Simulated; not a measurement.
Reactions of ClH₇OSi₃, SMILES `O[Si]([SiH3])([SiH3])Cl`.

Isolated molecules relaxed with PBE0-D4/def2-TZVP; ΔE leaves out vibrations. CCSD(T)/CBS is the MP2 limit (def2-TZVPP, def2-QZVPP) plus CCSD(T) − MP2 in def2-TZVPP, frozen cores. This one scheme is used for every species. DFT in def2-TZVPP. For Ge, Mg, Sc outer-core shells are correlated without core-valence functions, which leaves a few kJ/mol of doubt a bond. Scalar relativity is left out up to krypton. One conformer a species, not always the lowest.

| reaction | PBE-D4 (kJ/mol) | r2SCAN-D4 (kJ/mol) | B2PLYP (kJ/mol) | CCSD(T)/CBS(def2) (kJ/mol) |
| --- | --- | --- | --- | --- |
| `O[Si]([SiH3])([SiH3])Cl` + `[OH][Sc]([Cl])[Cl]` → `[SiH3][O][Sc]([Cl])[Cl]` + `O[SiH]([SiH3])Cl` | -80 | -101 | -115 | -111 |
| `O[Si]([SiH3])([SiH3])Cl` + H–F → `O[Si](F)([SiH3])Cl` + SiH₄ | -134 | -158 | -168 | -155 |
| `O[Si]([SiH3])([SiH3])Cl` + `[SiH3][NH][GeH3]` → `[SiH3][N]([SiH3])[GeH3]` + `O[SiH]([SiH3])Cl` | -38 | -52 | -60 | -62 |
| `O[Si]([SiH3])([SiH3])Cl` + `C[O][Al]1[CH2][O]1` → `CO[Si](O)([SiH3])Cl` + `[SiH3][Al]1[CH2][O]1` | -19 | -18 | -15 | -17 |
| `O[Si]([SiH3])([SiH3])Cl` + `NBS` → `[SiH3]NBS` + `O[SiH]([SiH3])Cl` | -20 | -35 | -48 | -45 |
| `O[Si]([SiH3])([SiH3])Cl` + `[OH][MgH]` → `[MgH][O][SiH3]` + `O[SiH]([SiH3])Cl` | -95 | -116 | -130 | -123 |
| `O[Si]([SiH3])([SiH3])Cl` + `CC([SiH3])(Cl)Cl` → `[SiH3]C([SiH3])(Cl)Cl` + `C[Si](O)([SiH3])Cl` | -24 | -33 | -36 | -37 |
| `O[Si]([SiH3])([SiH3])Cl` + `[CH3][AlH][OH]` → `[OH][AlH][SiH3]` + `C[Si](O)([SiH3])Cl` | -10 | -11 | -13 | -14 |
| `O[Si]([SiH3])([SiH3])Cl` + `OCCO` → `OCCO[SiH3]` + `O[SiH]([SiH3])Cl` | -62 | -82 | -96 | -90 |
| `O[Si]([SiH3])([SiH3])Cl` + `[SiH3]OCS` → `[SiH3]OCS[SiH3]` + `O[SiH]([SiH3])Cl` | -43 | -53 | -57 | -57 |

Largest T1 diagnostic: 0.017, for `[SiH3][Al]1[CH2][O]1`.

Wall times of runs on species here (2 to 13 atoms): PBE-D4/def2-TZVPP single point (25 runs), 0.2 to 8.5 s each on 2 to 4 threads, plus one NVIDIA H100 GPU for one of the runs; PBE0-D4/def2-TZVP vibrational analysis (20 runs), 1.2 s to 4 min each on 2 to 4 threads, plus one NVIDIA H100 GPU for one of the runs. They ran on various AMD EPYC, Arm Neoverse and Intel Xeon processors (where recorded). Some hosts and some GPUs were shared, and the program was a development build.
